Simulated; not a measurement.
Reactions of `B[SiH2][GeH2][SiH3]`.

Program: an electronic-structure code. Geometries: PBE0-D4/def2-TZVP. ΔE: electronic, gas phase. CBS: MP2 limit from def2 TZ/QZ plus the TZ coupled-cluster correction, frozen cores. This one scheme is used for every species. Functionals use def2-TZVPP. For Ge, Sc outer-core shells are correlated without core-valence functions, which leaves a few kJ/mol of doubt a bond. Scalar relativity is left out up to krypton. One conformer a species, not always the lowest.

| reaction | MP2/CBS(def2) (kJ/mol) | B2PLYP (kJ/mol) | HF/CBS(def2) (kJ/mol) | ωB97M-V (kJ/mol) |
| --- | --- | --- | --- | --- |
| `B[SiH2][GeH2][SiH3]` → `B[SiH2][SiH3]` + `[GeH2]` | 228 | 197 | 167 | 199 |
| `B[SiH2][GeH2][SiH3]` + `CC(N)O` → `BNC(C)O` + `[SiH3][GeH2][SiH3]` | -171 | -173 | -173 | -172 |
| `B[SiH2][GeH2][SiH3]` + `NC(O)(F)F` → `OC(F)(F)N[SiH3]` + `B[SiH2][GeH3]` | -26 | -28 | -41 | -28 |
| `B[SiH2][GeH2][SiH3]` + `N[SiH](O)F` → `BN[SiH](O)F` + `[SiH3][GeH2][SiH3]` | -151 | -154 | -159 | -153 |
| `B[SiH2][GeH2][SiH3]` + `CB(C)O` → `BCB(C)O` + `[SiH3][GeH2][SiH3]` | -34 | -32 | -35 | -35 |
| `B[SiH2][GeH2][SiH3]` → `B[SiH2][GeH3]` + `[SiH2]` | 279 | 252 | 229 | 252 |
| `B[SiH2][GeH2][SiH3]` + `N[SiH3]` → `BN[SiH3]` + `[SiH3][GeH2][SiH3]` | -158 | -160 | -163 | -159 |
| `B[SiH2][GeH2][SiH3]` + `[GeH3][GeH3]` → `[SiH3][GeH2][SiH2][GeH2][GeH3]` + BH₃ | -50 | -33 | -30 | -39 |
| `B[SiH2][GeH2][SiH3]` + `[GeH3][SiH2][GeH3]` → `[SiH3][GeH2][SiH2][GeH2][SiH2][GeH3]` + BH₃ | -52 | -33 | -25 | -42 |
| `B[SiH2][GeH2][SiH3]` + `[NH2][Sc]([OH])[OH]` → `[NH2][Sc]([OH])[O][SiH3]` + `B[SiH2][GeH3]` | -91 | -95 | -125 | -89 |

Give the CCSD(T)/CBS values in the same order. (An estimate is asked.)

The calculation gave: 211, -167, -23, -147, -30, 260, -154, -42, -45, -90 kJ/mol.

Largest T1 diagnostic: 0.016, for `[NH2][Sc]([OH])[OH]`.

Wall-clock times of runs on species here (3 to 20 atoms): PBE0-D4/def2-TZVPP single point (23 runs), 0.25 to 5.5 s each on 2 to 6 threads, plus one NVIDIA H100 GPU for 3 of the runs; PBE0-D4/def2-TZVP vibrational analysis (19 runs), 0.9 s to 4.1 min each on 2 to 4 threads, plus one NVIDIA H100 GPU for one of the runs. They ran on various AMD EPYC, Arm Neoverse and Intel Xeon processors (where recorded). Some hosts and some GPUs were shared with other jobs. The program was a development build.
